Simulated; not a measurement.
All-electron atom: Hf III in [Kr] 4d10 4f14 5s1.75 5p6 5d2 5f0.25 (fractional occupations, a model configuration). Method: Dirac Kohn-Sham, B86b exchange with PBE correlation, spin-unpolarised, spherical densities, finite nucleus; open shells are shared between the two j in proportion to 2j + 1; Fermi nuclear charge, rms radius 5.347 fm; computed with a radial shooting solver on a logarithmic mesh with Libxc functionals.

Normalised radial functions P(r) = r R(r) (large component), r in bohr:

r	4f7/2
0.002184	0.0000
0.003031	0.0000
0.004208	0.0000
0.005842	0.0000
0.008109	0.0000
0.01126	0.0001
0.01563	0.0003
0.02169	0.0011
0.03012	0.0034
0.04181	0.0104
0.05757	0.0291
0.07992	0.0768
0.1109	0.1828
0.154	0.3825
0.2138	0.6831
0.2968	1.0118
0.412	1.2147
0.5719	1.1679
0.794	0.9117
1.102	0.5872
1.53	0.3100
2.124	0.1297
2.925	0.0414
4.06	0.0084
5.637	0.0009
7.825	0.0000
10.86	0.0000
15.08	0.0000
20.93	0.0000

4f7/2: eigenvalue -33.924 eV, 0 radial nodes, <r> = 0.680 bohr, 90 % of the charge inside 1.15 bohr.

Run time: the calculation behind this took 0.26 s (wall time) on one thread (processor not recorded).
